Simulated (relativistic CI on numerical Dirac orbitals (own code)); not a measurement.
## Calculated levels, Ts CVIII

These numbers are calculated, not measured: Dirac-Coulomb-Breit CI, separate exchange-only KLI orbitals for each configuration, model QED, unscaled Slater integrals (own radial code, finite nucleus).

CI space (outside the closed core 1s2): 2s2 2p6, 2s2 2p5 3s, 2s2 2p5 3p, 2s2 2p5 3d, 2s 2p6 3s, 2s2 2p5 4s, 2s2 2p4 3s2, 2s2 2p5 4p, 2s2 2p5 4d, 2s 2p6 3p, 2s2 2p5 4f, 2s2 2p4 3s 3p, 2s 2p6 3d, 2s2 2p4 3s 3d, 2s2 2p4 3p2, 2s2 2p4 3p 3d. Levels of other configurations are missing.

| No. | Configuration | Term | J | E (eV) | % | Next component (%) | Landé g |
| --- | --- | --- | --- | --- | --- | --- | --- |
| 1 | 2s2 2p6 | 1S | 0 | 0.0 | 100 |  |  |
| 2 | 2s2 2p5 3s | 3P° | 2 | 19449.0 | 100 |  | 1.415 |
| 3 | 2s2 2p5 3s | 1P° | 1 | 19468.0 | 67 | 33 3P° | 1.065 |
| 4 | 2s2 2p5 3p | 3D | 2 | 19722.9 | 50 | 33 1D | 1.081 |
| 5 | 2s2 2p5 3p | 3P | 1 | 19726.8 | 50 | 30 3S | 1.402 |
| 6 | 2s2 2p5 3p | 3D | 3 | 23755.4 | 100 |  | 1.267 |
| 7 | 2s2 2p5 3p | 1P | 1 | 23758.5 | 56 | 37 3S | 1.264 |
| 8 | 2s2 2p5 3p | 3P | 2 | 23783.8 | 67 | 33 1D | 1.267 |
| 9 | 2s2 2p5 3p | 1S | 0 | 23899.5 | 66 | 34 3P |  |
| 10 | 2s2 2p5 3d | 3P° | 0 | 24044.9 | 100 |  |  |
| 11 | 2s2 2p5 3d | 3F° | 3 | 24047.1 | 53 | 40 1F° | 1.000 |
| 12 | 2s2 2p5 3d | 3P° | 1 | 24057.3 | 56 | 38 3D° | 1.024 |
| 13 | 2s2 2p5 3d | 3D° | 2 | 24070.8 | 54 | 20 1D° | 1.002 |
| 14 | 2s2 2p5 3d | 3F° | 4 | 24744.5 | 100 |  | 1.192 |
| 15 | 2s2 2p5 3d | 1D° | 2 | 24762.0 | 47 | 42 3P° | 1.168 |
| 16 | 2s2 2p5 3d | 3D° | 3 | 24778.5 | 71 | 27 1F° | 1.186 |
| 17 | 2s2 2p5 3d | 1P° | 1 | 24822.4 | 61 | 27 3P° | 1.083 |
| 18 | 2s2 2p5 4s | 3P° | 2 | 30458.8 | 100 |  | 1.422 |
| 19 | 2s2 2p5 4s | 1P° | 1 | 30464.9 | 67 | 33 3P° | 1.058 |
| 20 | 2s2 2p5 4p | 3D | 2 | 30566.5 | 50 | 33 1D | 1.088 |
| 21 | 2s2 2p5 4p | 3P | 1 | 30568.2 | 50 | 30 3S | 1.394 |
| 22 | 2s2 2p5 4p | 3D | 3 | 32205.2 | 100 |  | 1.276 |
| 23 | 2s2 2p5 4p | 1P | 1 | 32206.4 | 56 | 37 3S | 1.273 |
| 24 | 2s2 2p5 4p | 3P | 2 | 32216.1 | 67 | 33 1D | 1.276 |
| 25 | 2s2 2p5 4p | 1S | 0 | 32251.6 | 66 | 33 3P |  |
| 26 | 2s2 2p5 4d | 3P° | 0 | 32314.8 | 100 |  |  |
| 27 | 2s2 2p5 4d | 3F° | 3 | 32315.4 | 53 | 40 1F° | 1.009 |
| 28 | 2s2 2p5 4d | 3P° | 1 | 32319.1 | 56 | 39 3D° | 1.029 |
| 29 | 2s2 2p5 4d | 3D° | 2 | 32324.1 | 54 | 20 1D° | 1.010 |
| 30 | 2s2 2p5 4d | 3F° | 4 | 32617.1 | 100 |  | 1.202 |
| 31 | 2s2 2p5 4d | 1D° | 2 | 32623.8 | 47 | 42 3P° | 1.183 |
| 32 | 2s2 2p5 4d | 3D° | 3 | 32630.1 | 71 | 27 1F° | 1.197 |
| 33 | 2s2 2p5 4d | 1P° | 1 | 32646.0 | 61 | 27 3P° | 1.114 |
| 34 | 2s2 2p5 4f | 3G | 4 | 32667.4 | 53 | 43 1G | 0.987 |
| 35 | 2s2 2p5 4f | 3D | 1 | 32669.7 | 100 |  | 0.534 |
| 36 | 2s2 2p5 4f | 3F | 2 | 32673.3 | 50 | 41 3D | 0.874 |
| 37 | 2s2 2p5 4f | 3F | 3 | 32674.8 | 50 | 24 1F | 0.955 |
| 38 | 2s2 2p5 4f | 3G | 5 | 32802.5 | 100 |  | 1.158 |
| 39 | 2s2 2p5 4f | 1D | 2 | 32807.3 | 58 | 37 3D | 1.061 |
| 40 | 2s2 2p5 4f | 1F | 3 | 32808.2 | 43 | 41 3D | 1.123 |
| 41 | 2s2 2p5 4f | 3F | 4 | 32809.6 | 72 | 23 1G | 1.147 |
| 42 | 2s2 2p5 3s | 3P° | 1 | 33679.1 | 67 | 33 1P° | 1.223 |
| 43 | 2s2 2p5 3s | 3P° | 0 | 33679.7 | 100 |  |  |
| 44 | 2s2 2p5 3p | 3D | 1 | 33921.6 | 74 | 22 1P | 0.555 |
| 45 | 2s2 2p5 3p | 3P | 0 | 34068.3 | 65 | 34 1S |  |

Energies count from the lowest computed level; ° marks odd parity.

The mean weight of the leading LS term, summed over parents, in these 45 levels is 69 %, and that of the leading jj configuration (from the same eigenvectors) 100 %, so jj coupling describes them better and the LS labels are nominal.

At this charge energies of transitions that change n are usually good to better than 1 %, and those within a shell (Δn = 0) to a few per cent.

LS names give the leading component of a level, which can be under half, so a name can repeat, a term be missing and a line seem to break the LS rules.

Run time: the calculation behind this took 1.5 s of wall time on one thread (processor not recorded).
